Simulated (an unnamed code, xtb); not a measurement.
Species: MgF (charge 0, doublet). SMILES: [F][Mg]

Atoms: Mg1, F2. Bonds: Mg1-F2.

Optimised bond lengths (Å) and angles (degrees) at several levels: GFN2-xTB with xtb; HF/def2-TZVP with the unnamed code; PBE/def2-TZVP with the unnamed code; r2SCAN/def2-TZVP with the unnamed code; B3LYP-D3(BJ)/def2-TZVP with the unnamed code; PBE0/def2-TZVP with the unnamed code; MP2/def2-TZVP with the unnamed code.

```csv
coordinate,GFN2-xTB,HF/def2-TZVP,PBE/def2-TZVP,r2SCAN/def2-TZVP,B3LYP-D3(BJ)/def2-TZVP,PBE0/def2-TZVP,MP2/def2-TZVP
Mg1-F2,1.731,1.745,1.784,1.766,…,1.764,1.775
```

Problem. What belongs in the gaps?

Solution. 
- Mg1-F2, B3LYP-D3(BJ)/def2-TZVP: 1.770
